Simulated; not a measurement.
`[AlH2][O]CCCl`, relaxed with RKS PBE-D4/def2-SVP in the Gaussian-basis code of the program from a rough embedded geometry. The force threshold is 0.03 eV/Å; the program also tests the step.

The species carries charge 0 and has multiplicity 1.

Start:

```xyz
11

Al   -0.088    0.596   -2.226
O     0.052   -0.574   -0.850
C     0.044    0.121    0.372
C     0.017   -0.872    1.540
Cl    0.044   -0.049    3.102
H    -1.464    1.085   -2.850
H     1.272    1.260   -2.855
H     0.843    0.833    0.475
H    -0.965    0.683    0.434
H     1.018   -1.480    1.425
H    -0.774   -1.603    1.434
```

(1) How much energy does the relaxation release, and in how many steps? (Estimate.)

(2) Which bonds change most? (Estimate.)

(3) Give the relaxed structure. (Best estimate.)

Answers

(1) The calculation gave: 65.47 kJ/mol, in 20 steps, 3 of them rejected.

(2) Computed: Al1–O2 from 1.812 to 1.724 Å; C4–H10 from 1.177 to 1.107 Å; Al1–H7 from 1.638 to 1.588 Å; C3–H9 from 1.157 to 1.117 Å.

(3) The program gave:
```xyz
11

Al   -0.052    0.507   -2.271
O     0.599    0.381   -0.680
C     0.054    0.480    0.612
C     0.142   -0.881    1.303
Cl   -0.490   -0.777    2.983
H    -1.605    0.852   -2.437
H     0.997    0.268   -3.440
H     0.630    1.221    1.211
H    -1.010    0.816    0.608
H     1.193   -1.228    1.350
H    -0.458   -1.639    0.762
```
